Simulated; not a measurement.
Values are calculated unless marked as measured or tabulated.
Rb IV, 34 electrons, occupied as [Ar] 3d9 4s2 4p4 4f1 (not the ground configuration).

Code: a radial shooting solver on a logarithmic mesh with Libxc functionals. Model: scalar-relativistic Kohn-Sham, BLYP, spin-polarised, spherical densities, finite nucleus; open shells are filled with parallel spins first (spin-orbit coupling, left out, can overturn this in heavy ions); Fermi nuclear charge, rms radius 4.2036 fm.

Energy parts (eV):
| part | energy |
|---|---|
| total | -80924.623 |
| kinetic | 82891.921 |
| electron-nucleus | -193146.815 |
| Hartree | 32023.073 |
| exchange-correlation | -2692.803 |

Orbitals (lengths in bohr, moments of r in powers of bohr; r(90%) holds 90 % of the orbital's charge):
orbital  occ.  eigenvalue (eV)  r(90%)      <r>
1s up       1        -15101.76  0.0721  0.04029
1s down     1        -15101.49  0.0721  0.04029
2s up       1        -2075.063   0.275   0.1778
2s down     1        -2073.683   0.275   0.1778
2p up       3        -1847.273   0.253   0.1551
2p down     3        -1846.105   0.253   0.1550
3s up       1        -358.1680   0.750   0.5058
3s down     1        -356.0860   0.750   0.5062
3p up       3        -284.9748   0.777   0.5119
3p down     3        -282.8665   0.778   0.5124
3d up       5        -164.3646   0.823   0.5093
3d down     4        -162.1041   0.824   0.5099
4s up       1         -75.1374    1.92    1.325
4s down     1         -72.5126    1.93    1.329
4p up       3         -56.4839    2.16    1.472
4p down     1         -53.9514    2.19    1.485
4f up       1         -12.4428    5.57    3.664

The highest occupied level is 4f up at -12.443 eV. Spin moment in Bohr magnetons: 4.

The calculation behind this took 0.14 s of wall time on one thread (processor not recorded).
